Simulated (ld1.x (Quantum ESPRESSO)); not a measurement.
How hard is this Ag RRKJ potential?

```
Element                 : silver
Generator               : ld1.x (Quantum ESPRESSO) 7.5
Type                    : norm-conserving RRKJ (Kleinman–Bylander form)
Functional              : PBE
Relativity              : scalar-relativistic
Frozen core             : [Kr]
Valence charge          : 11
Reference configuration : 4d10 5s1 5p0
Partial waves           : 5p (bound, empty): rc 4.20 bohr; 4d (bound): rc 1.25 bohr; 5s (bound): rc 2.25 bohr
Local potential         : the s channel
Core correction         : none
```

The pseudo-atom Hamiltonian at the reference potential is diagonalised in spherical Bessel functions j_l(qr) that vanish at 20 bohr, with q² up to the cutoff. All-electron valence levels (Ry): 5p -0.0541, 4d -0.5471, 5s -0.3237.

**Question.** How do the lowest levels (Ry) of each channel move with the cutoff, and are there ghosts?

**Answer.**

| cutoff (Ry) | p #1 | d #1 | d #2 | s #1 | s #2 | f #1 | f #2 | Σ f·Δε (mRy) |
| --- | --- | --- | --- | --- | --- | --- | --- | --- |
| 8 | -0.0541 | 0.0593 | 0.1433 | -0.3204 | 0.0095 | 0.1106 | 0.2366 | 6068.4 |
| 15 | -0.0541 | 0.0586 | 0.1392 | -0.3219 | 0.0094 | 0.1106 | 0.2366 | 6059.8 |
| 25 | -0.0541 | -0.0319 | 0.0673 | -0.3236 | 0.0092 | 0.1106 | 0.2366 | 5152.8 |
| 40 | -0.0541 | -0.4744 | 0.0621 | -0.3237 | 0.0092 | 0.1106 | 0.2366 | 727.1 |
| 55 | -0.0541 | -0.5416 | 0.0619 | -0.3237 | 0.0092 | 0.1106 | 0.2366 | 55.4 |
| 80 | -0.0541 | -0.5462 | 0.0619 | -0.3237 | 0.0092 | 0.1106 | 0.2366 | 9.1 |
| 110 | -0.0541 | -0.5470 | 0.0619 | -0.3237 | 0.0092 | 0.1106 | 0.2366 | 1.8 |
| 160 | -0.0541 | -0.5471 | 0.0619 | -0.3237 | 0.0092 | 0.1106 | 0.2366 | 0.5 |
| 400 | -0.0541 | -0.5472 | 0.0619 | -0.3237 | 0.0092 | 0.1106 | 0.2366 | 0.0 |

Result: no extra level below or beside the all-electron valence levels (p, d, s, f tested); 10 mRy is reached at 70 Ry and 1 mRy at 120 Ry.

Its largest configuration-test error is -1420 meV.

The calculation behind this took 2.5 s (wall time) on one thread (processor not recorded).
